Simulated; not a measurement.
`C[SiH](F)[SiH2]N` + H–F → `C[SiH](F)F` + `N[SiH3]` at 298.15 K and 1 bar (cleavage of the Si–Si bond).

Isolated molecules relaxed with PBE0-D4/def2-TZVP; ΔE leaves out vibrations. CCSD(T)/CBS is the MP2 limit (def2-TZVPP, def2-QZVPP) plus CCSD(T) − MP2 in def2-TZVPP, frozen cores. This one scheme is used for every species. Each species was taken in one conformer, which may not be the lowest.

```csv
species,CCSD(T)/CBS energy (Eh),H − E (kJ/mol),S (J/(mol·K))
`C[SiH](F)[SiH2]N`,-775.61955,267.0,386.4
H–F,-100.39570,33.5,173.6
`C[SiH](F)F`,-529.27654,151.6,306.4
`N[SiH3]`,-346.80422,145.6,264.3
```

H − E and S are ideal-gas, rigid-rotor, harmonic terms from PBE0-D4/def2-TZVP, for one conformer and one mirror image of each species. 1 Eh = 2625.50 kJ/mol, R = 8.31446 J/(mol·K).

Q: By hand: ΔE, ΔH, ΔS and ΔG.

A: ΔE = (-529.27654) + (-346.80422) − (-775.61955) − (-100.39570) = -0.06551 Eh = -172.0 kJ/mol. Δ(H − E) = 151.6 + 145.6 − 267.0 − 33.5 = -3.3, so ΔH = -175.3 kJ/mol. ΔS = 306.4 + 264.3 − 386.4 − 173.6 = 10.7 J/(mol·K). ΔG = -175.3 − 298.15 × (10.7)/1000 = -178.5 kJ/mol.

Q: By hand: the equilibrium constant, and the temperature at which ΔG would vanish if ΔH and ΔS stayed fixed.

A: log₁₀ K = −ΔG/(RT ln 10) = 31.3. ΔH and −TΔS have one sign here, so there is no such temperature.

The number of gas molecules stays the same, so ΔS is small and ΔH decides. A doubt of 5 kJ/mol in ΔE shifts log₁₀ K by 0.9 here. Other conformers and mirror images would add mixing entropy, several J/(mol·K) or more a flexible species. Modes under 60 cm⁻¹, often nearly free rotors, make the harmonic entropy too high. These are equilibria of isolated gas molecules and say nothing of rates. Largest T1 diagnostic: 0.011 (customary marks: 0.02 for closed shells, 0.045 for open ones).

ΔS is within the doubt of such terms, so its sign, and with it that verdict, could turn.

Wall times of runs on species here (2 to 13 atoms): PBE0-D4/def2-TZVPP single point (4 runs), 0.15 to 3.9 s each; PBE0-D4/def2-TZVP relaxation (4 runs), 0.76 to 53 s each; MP2/def2-QZVPP single point (2 runs), 13 to 28 s each; PBE0-D4/def2-TZVP vibrational analysis (4 runs), 1.2 s to 3.1 min each. They ran on 2 to 4 threads of various AMD EPYC and Arm Neoverse processors (where recorded). Some hosts were shared, and the program was a development build.
